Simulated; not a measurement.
`C[O][Hf]1234([Cl])([N](C)C)[C@H]5[C@@H]1[C@@H]2[C@@H]3[C@H]54` and `C[O][Hf]1234([CH3])([N](C)C)[C@H]5[C@@H]1[C@@H]2[C@@H]3[C@H]54` differ in one atom or group.

PBE0-D4/def2-TZVP geometries, multiplicity 1. Each molecule was computed in one conformer, which needn't be the lowest.

Elements past krypton have def2 core potentials.

| property | `C[O][Hf]1234([Cl])([N](C)C)[C@H]5[C@@H]1[C@@H]2[C@@H]3[C@H]54` |
| --- | --- |
| size of the dipole moment (ωB97M-V/def2-TZVPP) / D | 3.38 |
| HOMO energy (PBE0/def2-TZVPP) / eV | -6.13 |
| size of the dipole moment (B3LYP/def2-TZVPP) / D | 3.35 |
| LUMO energy (PBE0/def2-TZVPP) / eV | -0.33 |
| LUMO energy (PBE/def2-TZVPP) / eV | -1.20 |
| LUMO energy (ωB97M-V/def2-TZVPP) / eV | 1.47 |

**Question.** Give the same properties after the change, and the shifts. (Best estimate.)

**Answer.** Computed: 
```csv
property,`C[O][Hf]1234([CH3])([N](C)C)[C@H]5[C@@H]1[C@@H]2[C@@H]3[C@H]54`,shift
size of the dipole moment (ωB97M-V/def2-TZVPP) / D,1.70,-1.68
HOMO energy (PBE0/def2-TZVPP) / eV,-6.05,0.08
size of the dipole moment (B3LYP/def2-TZVPP) / D,1.64,-1.71
LUMO energy (PBE0/def2-TZVPP) / eV,0.00,0.33
LUMO energy (PBE/def2-TZVPP) / eV,-0.88,0.32
LUMO energy (ωB97M-V/def2-TZVPP) / eV,1.40,-0.07
```

With PBE0 the HOMO rises by 0.08 eV and the LUMO rises by 0.33 eV, so the gap widens by about 0.25 eV. PBE moves the HOMO by 0.10 eV and ωB97M-V by -0.03 eV. Dipoles are sizes alone; their direction can turn.

B3LYP here is the variant with VWN-RPA as its local correlation; programs differ in this.

Positive LUMOs are unbound, so they and the gaps depend on the basis.

Wall-clock times of runs on species here (26 to 29 atoms): PBE0-D4/def2-TZVPP single point (2 runs), 6 to 7 s each; wB97M-V/def2-TZVPP single point (2 runs), 8.5 to 11 s each; B97M-V/def2-TZVPP single point (2 runs), 10 s each; PBE0-D4/def2-TZVP relaxation (2 runs), 75 s to 4.4 min each. They ran on one NVIDIA H100 GPU, with 11 threads of AMD EPYC 7R13. The hosts were shared with other jobs. The program was a development build.
